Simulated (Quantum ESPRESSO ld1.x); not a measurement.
ld1.x (Quantum ESPRESSO 7.5) input

```
 &input
    atom='Pa',
    iswitch=1,
    rel=1,
    lsd=1,
    dft='SLA-VWN',
    config='[Kr] 4d10 4f1 5s0 5p0',
    verbosity='high',
    prefix='ld1',
    max_out_wfc=37,
    file_charge='ld1.rho',
 /
```

Command: `OMP_NUM_THREADS=1 ld1.x < ld1.in > ld1.out`

It prints:

```
     Program LD1 v.7.5 starts

     --------------------------- All-electron run ----------------------------

     scalar relativistic calculation

     atomic number is 91.00
     dft =SLA-VWN   lsd =1 sic =0 latt =0  beta=0.20 tr2=1.0E-14
     Exchange-correlation= SLA-VWN
                           (   1   2   0   0   0   0   0)
     mesh =2141 r(mesh) = 100.39782 a.u. xmin = -8.00 dx = 0.00800
     1 Ry =  13.60569312 eV, c = 137.03599908

     n l     nl                  e(Ry)          e(Ha)          e(eV)
     1 0     1S 1( 1.00)   -8446.329360340   -4223.164680170-114918.1652925
     2 0     2S 1( 1.00)   -1689.307250368    -844.653625184 -22984.1960390
     2 1     2P 1( 3.00)   -1432.139408776    -716.069704388 -19485.2493052
     3 0     3S 1( 1.00)    -530.519268204    -265.259634102  -7218.0823590
     3 1     3P 1( 3.00)    -458.694893590    -229.347446795  -6240.8619593
     4 0     4S 1( 1.00)    -226.449764567    -113.224882283  -3081.0060045
     4 1     4P 1( 3.00)    -201.019018483    -100.509509242  -2735.0030774
     3 2     3D 1( 5.00)    -396.248111087    -198.124055543  -5391.2302000
     4 2     4D 1( 5.00)    -176.555389652     -88.277694826  -2402.1584508
     4 3     4F 1( 1.00)    -153.330719355     -76.665359677  -2086.1707139
     5 0     5S 1( 0.00)    -123.670350191     -61.835175096  -1682.6208331
     5 1     5P 1( 0.00)    -112.720158831     -56.360079416  -1533.6358898
     1 0     1S 2( 1.00)   -8446.329670190   -4223.164835095-114918.1695082
     2 0     2S 2( 1.00)   -1689.299127583    -844.649563792 -22984.0855228
     2 1     2P 2( 3.00)   -1432.132266322    -716.066133161 -19485.1521271
     3 0     3S 2( 1.00)    -530.384189330    -265.192094665  -7216.2445173
     3 1     3P 2( 3.00)    -458.553944235    -229.276972117  -6238.9442456
     4 0     4S 2( 1.00)    -226.271718746    -113.135859373  -3078.5835677
     4 1     4P 2( 3.00)    -200.853846376    -100.426923188  -2732.7557964
     3 2     3D 2( 5.00)    -396.136973145    -198.068486573  -5389.7180913
     4 2     4D 2( 5.00)    -176.390502225     -88.195251112  -2399.9150431
     4 3     4F 2( 0.00)    -153.133803598     -76.566901799  -2083.4915385
     5 0     5S 2( 0.00)    -123.590393633     -61.795196816  -1681.5329687
     5 1     5P 2( 0.00)    -112.648136529     -56.324068265  -1532.6559765

     final scf error:  9.6E-15 reached in  37 iterations

     Etot =  -51946.903472 Ry,  -25973.451736 Ha, -706773.627332 eV
     Total magnetization:    1.00 Bohr mag.

     Ekin =   61283.489266 Ry,   30641.744633 Ha,  833804.348459 eV
     Encl = -124468.363797 Ry,  -62234.181898 Ha,-1693478.361343 eV
     Eh   =   11974.183560 Ry,    5987.091780 Ha,  162917.066920 eV
     Exc  =    -736.212501 Ry,    -368.106251 Ha,  -10016.681368 eV

     normalization and overlap integrals

     s(1S/1S) =  1.000000  <r> =   0.0139  <r2> =    0.0003  r(max) =   0.0083
     s(1S/2S) = -0.052709
     s(1S/3S) = -0.023179
     s(1S/4S) = -0.012545
     s(1S/5S) = -0.007820
     s(2S/2S) =  1.000000  <r> =   0.0582  <r2> =    0.0040  r(max) =   0.0491
     s(2S/3S) = -0.015235
     s(2S/4S) = -0.007822
     s(2S/5S) = -0.004800
     s(2P/2P) =  1.000000  <r> =   0.0541  <r2> =    0.0036  r(max) =   0.0418
     s(2P/3P) = -0.011532
     s(2P/4P) = -0.005748
     s(2P/5P) = -0.003540
     s(3S/3S) =  1.000000  <r> =   0.1495  <r2> =    0.0256  r(max) =   0.1388
     s(3S/4S) = -0.005827
     s(3S/5S) = -0.003393
     s(3P/3P) =  1.000000  <r> =   0.1532  <r2> =    0.0272  r(max) =   0.1410
     s(3P/4P) = -0.004895
     s(3P/5P) = -0.002848
     s(4S/4S) =  1.000000  <r> =   0.3080  <r2> =    0.1068  r(max) =   0.2991
     s(4S/5S) = -0.002653
     s(4P/4P) =  1.000000  <r> =   0.3248  <r2> =    0.1194  r(max) =   0.3164
     s(4P/5P) = -0.002325
     s(3D/3D) =  1.000000  <r> =   0.1390  <r2> =    0.0225  r(max) =   0.1155
     s(3D/4D) = -0.003685
     s(4D/4D) =  1.000000  <r> =   0.3258  <r2> =    0.1214  r(max) =   0.3138
     s(4F/4F) =  1.000000  <r> =   0.3022  <r2> =    0.1036  r(max) =   0.2590
     s(5S/5S) =  1.000000  <r> =   0.5445  <r2> =    0.3309  r(max) =   0.5539
     s(5P/5P) =  1.000000  <r> =   0.5754  <r2> =    0.3710  r(max) =   0.5858
     s(1S/1S) =  1.000000  <r> =   0.0139  <r2> =    0.0003  r(max) =   0.0083
     s(1S/2S) = -0.052710
     s(1S/3S) = -0.023183
     s(1S/4S) = -0.012539
     s(1S/5S) = -0.007816
     s(2S/2S) =  1.000000  <r> =   0.0582  <r2> =    0.0040  r(max) =   0.0491
     s(2S/3S) = -0.015238
     s(2S/4S) = -0.007818
     s(2S/5S) = -0.004797
     s(2P/2P) =  1.000000  <r> =   0.0541  <r2> =    0.0036  r(max) =   0.0418
     s(2P/3P) = -0.011534
     s(2P/4P) = -0.005744
     s(2P/5P) = -0.003538
     s(3S/3S) =  1.000000  <r> =   0.1495  <r2> =    0.0256  r(max) =   0.1388
     s(3S/4S) = -0.005826
     s(3S/5S) = -0.003392
     s(3P/3P) =  1.000000  <r> =   0.1531  <r2> =    0.0272  r(max) =   0.1410
     s(3P/4P) = -0.004894
     s(3P/5P) = -0.002848
     s(4S/4S) =  1.000000  <r> =   0.3081  <r2> =    0.1068  r(max) =   0.2991
     s(4S/5S) = -0.002651
     s(4P/4P) =  1.000000  <r> =   0.3249  <r2> =    0.1195  r(max) =   0.3164
     s(4P/5P) = -0.002322
     s(3D/3D) =  1.000000  <r> =   0.1390  <r2> =    0.0225  r(max) =   0.1155
     s(3D/4D) = -0.003683
     s(4D/4D) =  1.000000  <r> =   0.3259  <r2> =    0.1215  r(max) =   0.3138
     s(4F/4F) =  1.000000  <r> =   0.3023  <r2> =    0.1037  r(max) =   0.2590
     s(5S/5S) =  1.000000  <r> =   0.5447  <r2> =    0.3312  r(max) =   0.5539
     s(5P/5P) =  1.000000  <r> =   0.5757  <r2> =    0.3713  r(max) =   0.5905

     ------------------------ End of All-electron run ------------------------
```

Run on one thread of a shared host, so times are rough (Intel(R) Xeon(R) Processor @ 2.60GHz): 0.89 s of CPU time, 0.93 s wall, 37 iterations on 2141 mesh points.
